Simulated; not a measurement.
The numbers below are computed, except where a source is named.
All-electron atom: neutral molybdenum in [Kr] 4d5 5s0.75 5d0.25 (fractional occupations, a model configuration). Code: a radial shooting solver on a logarithmic mesh with Libxc functionals. Model: Dirac Kohn-Sham, PBEsol, spin-unpolarised, spherical densities, finite nucleus; open shells fill j = l - 1/2 first; Fermi nuclear charge, rms radius 4.4091 fm.

Spin-orbit splittings of the eigenvalues, e(l+1/2) - e(l-1/2), with zeta = 2 splitting/(2l+1) and mean radii in bohr:

shell  occ.  splitting (eV)  zeta (eV)  <r> j=l-1/2  <r> j=l+1/2
2p        6           106.5      70.97       0.1308       0.1354
3p        6           17.53      11.69       0.4236       0.4341
3d       10           3.321      1.328       0.4134       0.4169
4p        6           2.491      1.661        1.218        1.249
4d        5          0.2056    0.08224        1.960        1.989

Empty levels of this run are not shown, since the potential may be unsettled where no density lies.

Cost: the calculation behind this took 0.51 s of wall time on one thread (processor not recorded).
